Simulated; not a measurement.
CH2NO, charge -1, singlet, at a GFN2-xTB geometry (a state made from the parent by changing its charge) (a gas-phase anion, which may not be bound at this level). Base run: R2SCAN/aug-cc-pVDZ run with an electronic-structure code.

The input:
Input:
```yaml
crystal:
  periodic: [false, false, false]
  atoms:
    - {symbol: N, position_ang: [0.89461821, -0.77000683, -0.05385205]}
    - {symbol: C, position_ang: [-0.27414061, -0.22065679, 0.04968248]}
    - {symbol: O, position_ang: [-0.64358705, 0.97086377, 0.00844482]}
    - {symbol: H, position_ang: [1.60645784, -0.03987476, -0.19427966]}
    - {symbol: H, position_ang: [-1.07524524, -1.01304683, 0.20559058]}
basis:
  gaussian:
    orbitals: aug-cc-pVDZ
hamiltonian:
  xc: r2scan
total_charge: -1
```

Variants of this job, named by their change:

```csv
change,E (Eh)
base,-169.24681
functional = wB97X,-169.29046
functional = pbe,-169.15146
functional = BHLYP,-169.23586
functional = b3lyp5,-169.25149
functional = b3lyp,-169.34020
functional = pbe0; dispersion = d3bj,-169.14838
functional = B97M-V,-169.30593
functional = B2GP-PLYP,-169.14491
functional = SVWN5,-168.00337
functional = cam_b3lyp,-169.26836
functional = revpbe,-169.29404
functional = hf,-168.36699
```

Totals shift with the method and basis; they matter in differences.

A gas-phase anion may not be bound at this level; its values then depend on the basis.
